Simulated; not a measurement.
Problem. Coulomb parameter of the 5f shell of the fermium ion Fm3+ in the model configuration [Rn] 5f10 6d1, as a second difference U = [E(n + 0.5) + E(n - 0.5) - 2 E(n)] / (0.5)^2 with all orbitals relaxed. "Bare": the charge of the atom changes with n. "Screened": the 6d shell takes up the change at fixed total charge, which measures U(5f,5f) + U(6d,6d) - 2 U(5f,6d). All-electron calculation, scalar-relativistic Kohn-Sham, PBE, spin-unpolarised, spherical densities, point nucleus. Program: a radial shooting solver on a logarithmic mesh with Libxc functionals. Estimate both.

Solution. U(bare) = 16.245 eV, U(screened by 6d) = 3.302 eV, against the Slater integral F0(5f,5f) = 23.987 eV with frozen orbitals.

Timing: 5 timed runs behind this needed 0.22 to 0.23 s of wall time each (median 0.22 s), on one thread (processor not recorded).
